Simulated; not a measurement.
The strontium ion Sr+, configuration [Ar] 3d10 4s1 4p6 5s2 (not the ground configuration).

Method: Dirac Kohn-Sham, PBEsol, spin-unpolarised, spherical densities, finite nucleus; Fermi nuclear charge, rms radius 4.224 fm; computed with a radial shooting solver on a logarithmic mesh with Libxc functionals.

Energy parts (hartree):
total: -3176.12081
kinetic: 3271.31397
electron-nucleus: -7648.32747
Hartree: 1303.50559
exchange-correlation: -102.61292

Orbitals (lengths in bohr, moments of r in powers of bohr; <r^-3> diverges for s and p1/2):
[
 {"orbital": "1s1/2", "occ.": "2", "eigenvalue (hartree)": "-585.5967", "<r^-3>": "-"},
 {"orbital": "2s1/2", "occ.": "2", "eigenvalue (hartree)": "-79.76425", "<r^-3>": "-"},
 {"orbital": "2p1/2", "occ.": "2", "eigenvalue (hartree)": "-72.65669", "<r^-3>": "-"},
 {"orbital": "2p3/2", "occ.": "4", "eigenvalue (hartree)": "-70.14531", "<r^-3>": "1711"},
 {"orbital": "3s1/2", "occ.": "2", "eigenvalue (hartree)": "-12.78935", "<r^-3>": "-"},
 {"orbital": "3p1/2", "occ.": "2", "eigenvalue (hartree)": "-10.20841", "<r^-3>": "-"},
 {"orbital": "3p3/2", "occ.": "4", "eigenvalue (hartree)": "-9.82271", "<r^-3>": "265.6"},
 {"orbital": "3d3/2", "occ.": "4", "eigenvalue (hartree)": "-5.28789", "<r^-3>": "36.32"},
 {"orbital": "3d5/2", "occ.": "6", "eigenvalue (hartree)": "-5.22047", "<r^-3>": "34.93"},
 {"orbital": "4s1/2", "occ.": "1", "eigenvalue (hartree)": "-1.96217", "<r^-3>": "-"},
 {"orbital": "4p1/2", "occ.": "2", "eigenvalue (hartree)": "-1.30525", "<r^-3>": "-"},
 {"orbital": "4p3/2", "occ.": "4", "eigenvalue (hartree)": "-1.25826", "<r^-3>": "32.49"},
 {"orbital": "5s1/2", "occ.": "2", "eigenvalue (hartree)": "-0.37062", "<r^-3>": "-"}
]

The highest occupied level is 5s1/2 at -10.085 eV. The electron density at the nucleus is 6.082e+04 e/bohr^3.

Timing: the calculation behind this needed 0.08 s of wall time on one thread (processor not recorded).
